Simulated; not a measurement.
Species: Pd4+. Configuration: [Ar] 3d10 4s1.75 4p6 4d6 4f0.25 (fractional occupations, a model configuration).

Calculated with a radial shooting solver on a logarithmic mesh with Libxc functionals: scalar-relativistic Kohn-Sham, AM05, spin-polarised, spherical densities, finite nucleus; open shells are filled with parallel spins first (spin-orbit coupling, left out, can overturn this in heavy ions); Fermi nuclear charge, rms radius 4.5318 fm.

Energy parts (eV):
total: -137038.658
kinetic: 142114.515
electron-nucleus: -328717.363
Hartree: 53301.551
exchange-correlation: -3737.362

Orbitals (lengths in bohr, moments of r in powers of bohr):
1s up: occ. 1; eigenvalue (eV) -24199.44; <r^4> 4.897e-06; <1/r> 48.19
1s down: occ. 1; eigenvalue (eV) -24199.35; <r^4> 4.897e-06; <1/r> 48.19
2s up: occ. 1; eigenvalue (eV) -3588.247; <r^4> 0.0008776; <1/r> 10.93
2s down: occ. 1; eigenvalue (eV) -3587.348; <r^4> 0.0008774; <1/r> 10.93
2p up: occ. 3; eigenvalue (eV) -3224.917; <r^4> 0.0006283; <1/r> 10.58
2p down: occ. 3; eigenvalue (eV) -3224.206; <r^4> 0.0006280; <1/r> 10.58
3s up: occ. 1; eigenvalue (eV) -697.6701; <r^4> 0.04182; <1/r> 3.824
3s down: occ. 1; eigenvalue (eV) -697.0497; <r^4> 0.04168; <1/r> 3.824
3p up: occ. 3; eigenvalue (eV) -578.3229; <r^4> 0.04492; <1/r> 3.644
3p down: occ. 3; eigenvalue (eV) -577.6364; <r^4> 0.04471; <1/r> 3.645
3d up: occ. 5; eigenvalue (eV) -388.5806; <r^4> 0.04387; <1/r> 3.420
3d down: occ. 5; eigenvalue (eV) -387.6529; <r^4> 0.04356; <1/r> 3.421
4s up: occ. 1; eigenvalue (eV) -146.6495; <r^4> 1.419; <1/r> 1.481
4s down: occ. 0.75; eigenvalue (eV) -142.9130; <r^4> 1.414; <1/r> 1.484
4p up: occ. 3; eigenvalue (eV) -111.6900; <r^4> 2.059; <1/r> 1.343
4p down: occ. 3; eigenvalue (eV) -107.8896; <r^4> 2.067; <1/r> 1.345
4d up: occ. 5; eigenvalue (eV) -60.5339; <r^4> 5.272; <1/r> 1.069
4d down: occ. 1; eigenvalue (eV) -56.8100; <r^4> 5.612; <1/r> 1.063
5s up: occ. 0; eigenvalue (eV) -43.3281; <r^4> 41.32; <1/r> 0.5994
5s down: occ. 0; eigenvalue (eV) -41.3056; <r^4> 46.16; <1/r> 0.5797
5p up: occ. 0; eigenvalue (eV) -34.4604; <r^4> 70.55; <1/r> 0.5233
5p down: occ. 0; eigenvalue (eV) -32.9531; <r^4> 80.05; <1/r> 0.5025
5d up: occ. 0; eigenvalue (eV) -22.5017; <r^4> 219.7; <1/r> 0.3965
4f up: occ. 0.25; eigenvalue (eV) -19.6086; <r^4> 129.1; <1/r> 0.4722
5f up: occ. 0; eigenvalue (eV) -11.9312; <r^4> 1792; <1/r> 0.2686

The highest occupied level is 4f up at -19.609 eV. The configuration is held as typed, so some empty levels lie below it. The density falls to 0.001 e/bohr^3 at r = 3.11 bohr.

Timing: the calculation behind this took 0.23 s (wall time) on one thread (processor not recorded).
